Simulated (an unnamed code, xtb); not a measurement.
Species: CTa, net charge 0, quartet state. The spin state was set by rule; other spins were not relaxed. SMILES: [C][Ta]

Atoms: Ta1, C2. Bonds: Ta1-C2.

Optimised bond lengths (Å) and angles (degrees) at several levels: GFN1-xTB with xtb; PBE0/def2-TZVP with the unnamed code; wB97X-V/def2-TZVP with the unnamed code.

| coordinate | GFN1-xTB | PBE0/def2-TZVP | wB97X-V/def2-TZVP |
|---|---|---|---|
| Ta1-C2 | 1.890 | ___ | 1.756 |

Problem. Fill in the missing entries.

Solution. 
- Ta1-C2, PBE0/def2-TZVP: 1.764
